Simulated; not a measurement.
Values are calculated unless marked as measured or tabulated.
Species: the lawrencium ion Lr4+. Configuration: [Xe] 4f14 5d10 5f13 6s1.75 6p6 7p0.25 (fractional occupations, a model configuration). Code: a radial shooting solver on a logarithmic mesh with Libxc functionals. Model: scalar-relativistic Kohn-Sham, r2SCAN, spin-polarised, spherical densities, finite nucleus; open shells are filled with parallel spins first (spin-orbit coupling, left out, can overturn this in heavy ions); meta-GGA in the generalised Kohn-Sham scheme; Fermi nuclear charge, rms radius 5.95 fm (estimated from 0.836 A^(1/3) + 0.57 fm).

Normalised radial functions P(r) = r R(r), r in bohr:

r,6p down
0.001729,0.0087
0.002362,0.0139
0.003253,0.0225
0.004443,0.0355
0.006119,0.0554
0.00836,0.0831
0.01151,0.1199
0.01573,0.1596
0.02166,0.1900
0.02959,0.1834
0.04075,0.1055
0.05567,-0.0491
0.07666,-0.2208
0.1047,-0.2443
0.1442,-0.0019
0.197,0.3156
0.2714,0.2697
0.3707,-0.2248
0.5105,-0.5292
0.6974,-0.0772
0.9605,0.7005
1.312,0.9993
1.807,0.7185
2.469,0.2980
3.4,0.0628
4.644,0.0061
6.396,0.0002
8.738,0.0000

6p down: eigenvalue -72.785 eV, 4 radial nodes at r = 0.0510, 0.144, 0.327, 0.720 bohr, <r> = 1.43 bohr, 90 % of the charge inside 2.05 bohr.

Time and hardware: the run behind this took 0.43 s of wall time on one thread of Intel Xeon Platinum 8488C. The host was shared with other jobs, which can slow a run.
